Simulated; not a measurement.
Rf II, 103 electrons, occupied as [Rn] 5f14 6d1 7s2.

Method: Dirac Kohn-Sham, Slater X-alpha with alpha = 0.719, spin-unpolarised, spherical densities, point nucleus; open shells fill j = l - 1/2 first; computed with a radial shooting solver on a logarithmic mesh with Libxc functionals.

Energy parts (hartree):
part                    energy
total              -38793.8334
kinetic             52051.0513
electron-nucleus  -104367.3473
Hartree             14144.6556
exchange             -622.1930

Orbitals (lengths in bohr, moments of r in powers of bohr; <r^-3> diverges for s and p1/2):
orbital  occ.  eigenvalue (hartree)      <r>  <r^-3>       <r^4>   <1/r>
1s1/2       2             -5798.434  0.01119       -   9.763e-08   158.2
2s1/2       2             -1138.337  0.04609       -  0.00001235   41.23
2p1/2       2             -1101.232  0.03658       -   6.771e-06   40.99
2p3/2       4             -836.1203  0.04862   55740  0.00001644   26.32
3s1/2       2             -298.4204   0.1211       -   0.0004407   14.67
3p1/2       2             -281.7032   0.1129       -   0.0003652   14.52
3p3/2       4             -218.6498   0.1344   14620   0.0006937   10.61
3d3/2       4             -193.8206   0.1150    2636   0.0004245   10.52
3d5/2       6             -182.1323   0.1211    1867   0.0005039   9.853
4s1/2       2             -81.53544   0.2606       -    0.008462   6.272
4p1/2       2             -73.77447   0.2573       -    0.008363   6.142
4p3/2       4             -56.33672   0.2976    4125     0.01467   4.803
4d3/2       4             -44.54360   0.2902   717.5     0.01435   4.636
4d5/2       6             -41.53389   0.3014   491.7     0.01655   4.399
4f5/2       6             -25.97698   0.2823   130.1     0.01462   4.173
4f7/2       8             -25.12040   0.2876   119.5     0.01563   4.085
5s1/2       2             -19.55170   0.5240       -      0.1318   2.869
5p1/2       2             -16.27934   0.5377       -      0.1499   2.749
5p3/2       4             -11.57675   0.6216    1103      0.2677   2.228
5d3/2       4              -6.90682   0.6719   167.2      0.3928   2.012
5d5/2       6              -6.22213   0.6997   111.9      0.4632   1.913
6s1/2       2              -3.13005    1.139       -       3.020   1.199
6p1/2       2              -2.11513    1.255       -       4.676   1.073
6p3/2       4              -1.35107    1.530   164.0       10.58  0.8464
5f5/2       6              -0.98763   0.9246   17.72       2.104   1.433
5f7/2       8              -0.87655   0.9544   15.74       2.462   1.389
7s1/2       2              -0.44142    3.026       -       158.4  0.4168
6d3/2       1              -0.35117    2.351   10.65       77.40  0.5465
6d5/2       0              -0.31008    2.531   6.447       104.5  0.5055

The highest occupied level is 6d3/2 at -9.556 eV. For comparison, the ionisation energy in NIST's Atomic Spectra Database is 14.35 eV (theoretical). In exact Kohn-Sham theory the highest level is minus the ionisation energy, but local and semilocal functionals leave it too shallow, through self-interaction and a potential that decays too fast; potentials with the right tail come closer. Summed over all electrons, <r^2> = 70.80 bohr^2, which gives a Langevin (diamagnetic) susceptibility term of -56.1 x 10^-6 cm^3/mol.

Beside tabulated values, note that spin-unpolarised runs miss the spin-polarisation part of the exchange energy of open shells.

Cost: the run behind this took 0.3 s on one thread (processor not recorded).
